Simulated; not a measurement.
Reaction: H3BO3 (boric acid, SMILES OB(O)O) + H+ → H4BO3+ (SMILES B(O)(O)[OH2+])
Each species at its own B3LYP-D3(BJ)/def2-TZVP minimum, one conformer. Boric acid is in a Cs conformer, which lies above its C3h ground state, so the values here are higher than from the most stable form to the same cation.

Quantity: proton affinity (electronic), positive where energy is released, in kcal/mol. Radicals and triplets start from unrestricted determinants; spin-orbit coupling is neglected. CBS(X,Y): correlation extrapolated as X^-3, Hartree-Fock from the larger set. A bracket is a step between two methods taken in the basis named. The functionals are non-relativistic, so their misses hold any scalar relativity. '+ core + X2C': CCSD(T) terms for core correlation (cc-pwCVTZ) and scalar relativity (cc-pVTZ-DK).

CCSD(T)/CBS(cc-pVTZ,cc-pVQZ) + [CCSDT(Q) - CCSD(T)]/cc-pVDZ + core + X2C gives 187.2 kcal/mol.

### Question
How far off this value is PBE/def2-TZVPD, in which direction, and which of these levels come nearer: r2SCAN/def2-TZVPD, CCSD(T)/CBS(cc-pVTZ,cc-pVQZ) + core + X2C?

### Answer
PBE gives 186.1 kcal/mol, 1.1 kcal/mol below it. Differences of the others: r2SCAN/def2-TZVPD 0.4; CCSD(T)/CBS(cc-pVTZ,cc-pVQZ) + core + X2C 0.1 kcal/mol. Nearer than PBE: r2SCAN/def2-TZVPD, CCSD(T)/CBS(cc-pVTZ,cc-pVQZ) + core + X2C.
